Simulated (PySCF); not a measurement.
Molecule: fluorochlorobromomethane, CHBrClF.

Geometry (Å), atoms numbered from 1 in this order:
```xyz
5

F     0.419   -1.105    0.745
C    -0.098   -0.090    0.055
Cl   -0.041    1.385    1.016
Br    0.864    0.108   -1.615
H    -1.144   -0.298   -0.201
```

Geometry PBE0-D3(BJ)/def2-SVP throughout; GIAO in PySCF, gas phase, one conformer, non-relativistic; equivalent atoms averaged; basis pcSseg-2.

**Question.** How do the absolute shieldings σ depend on the functional? (ppm; last column core-seconds on shared hosts with different chips, so compare them loosely)

**Answer.** 
```tsv
functional	kind	F1	C2	Cl3	Br4	H5	core-s
HF	Hartree–Fock	318.7	88.2	651.0	1929.5	24.65	7.9
LDA	LDA	232.8	45.9	506.2	1555.0	22.53	15
PBE	GGA	233.9	48.8	530.7	1610.0	23.01	17
BLYP	GGA	231.3	42.4	505.6	1539.8	23.20	17
BP86	GGA	235.1	48.5	526.8	1597.3	23.08	17
OPBE	GGA	245.2	58.7	578.7	1712.4	23.06	17
KT2	GGA	229.0	56.2	546.5	1649.0	22.92	17
KT3	GGA	235.9	56.2	560.4	1664.0	23.16	17
B97-D	GGA	241.2	49.9	536.7	1590.4	23.25	17
B3LYP	global hybrid	255.3	52.4	540.2	1625.0	23.54	12
PBE0	global hybrid	262.9	60.7	572.3	1712.4	23.47	13
mPW1PW91	global hybrid	263.9	59.7	570.1	1703.8	23.54	12
WP04	global hybrid	261.9	39.9	527.0	1532.0	23.95	11
B97-2	global hybrid	262.9	60.2	574.9	1696.3	23.57	18
BHandHLYP	global hybrid	283.1	66.3	583.3	1738.9	23.97	11
CAM-B3LYP	range-separated hybrid	270.4	59.6	556.0	1647.5	23.71	15
wB97X-D	range-separated hybrid	272.8	63.2	574.8	1696.7	23.80	15
LC-wPBE	range-separated hybrid	288.1	69.5	595.6	1723.3	23.96	19
```

**Question.** Which nucleus moves most, in ppm?

**Answer.** Br4 (bromine bonded to C): from 1532.0 ppm with WP04 to 1929.5 ppm with HF. The smallest spread is 2.12 ppm, at H5. Proton shifts span only some 12 ppm, so a few tenths of a ppm matter as much there as several ppm in carbon.

Relativistic effects, spin–orbit coupling among them, are left out; they matter for Br and for the light atoms bonded to it.

Hardware used for the timed runs behind this: one thread of various Arm Neoverse and Intel Xeon processors. The machines were shared with other jobs.
